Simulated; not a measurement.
`C[SiH](S)CS` + `BN=C` → `B[SiH](C)S` + `C=NCS`  (formal exchange of groups at the Si–C bond)

Computed with an electronic-structure code on PBE0-D4/def2-TZVP structures; ΔE is electronic, products minus reactants. CCSD(T)/CBS adds triple-zeta CCSD(T) − MP2 to the extrapolated MP2 energy (def2 sets, frozen cores). DFT in def2-TZVPP. B3LYP here is the variant with VWN-RPA as its local correlation; programs differ in this. Each species was taken in one conformer, which may not be the lowest.

```json
{"level": "ωB97X-V", "ΔE (kJ/mol)": "192.4"}
{"level": "PBE", "ΔE (kJ/mol)": "205.7"}
{"level": "PBE0", "ΔE (kJ/mol)": "200.0"}
{"level": "B3LYP", "ΔE (kJ/mol)": "202.9"}
{"level": "HF/def2-TZVPP", "ΔE (kJ/mol)": "175.9"}
{"level": "CCSD/def2-TZVPP", "ΔE (kJ/mol)": "190.3"}
{"level": "SCS-MP2/def2-QZVPP", "ΔE (kJ/mol)": "195.2"}
{"level": "MP2/CBS(def2)", "ΔE (kJ/mol)": "205.0"}
```

(1) What does CCSD(T)/CBS give? (An estimate is asked.)

Largest T1 diagnostic among the species: 0.016.

Answers

(1) The program gave: +196.6 kJ/mol. The listed levels differ from it by -4.2, 9.1, 3.4, 6.3, -20.7, -6.3, -1.4, 8.4 kJ/mol.

In def2-TZVPP, CCSD(T) changes the Hartree–Fock value by +17.6 kJ/mol (the triples alone add +3.1 kJ/mol) and MP2 changes it by +26.0 kJ/mol. The D4 term adds +4.4 kJ/mol with B3LYP and +2.6 kJ/mol with PBE0; it sums over pairs of atoms, weighted by their polarisabilities, and B3LYP, whose exchange is more repulsive, gets the larger term. From PBE to PBE0 (25 % exact exchange), in def2-TZVPP and without D4, ΔE moves by −5.7 kJ/mol.

CCSD(T)/CBS has its own doubt, a few kJ/mol and more with outer-core shells, so smaller differences from it don't rank the levels.

Wall-clock times of runs on species here (7 to 13 atoms): PBE0-D4/def2-TZVPP single point (4 runs), 1.2 to 8.5 s each; MP2/def2-QZVPP single point (4 runs), 7.5 to 56 s each; PBE0-D4/def2-TZVP relaxation (4 runs), 8 s to 1.8 min each; CCSD(T)/def2-TZVPP single point (4 runs), 12 s to 13 min each. They ran on 2 to 4 threads of various Arm Neoverse processors. The hosts were shared, so the times are rough. The program was a development build.
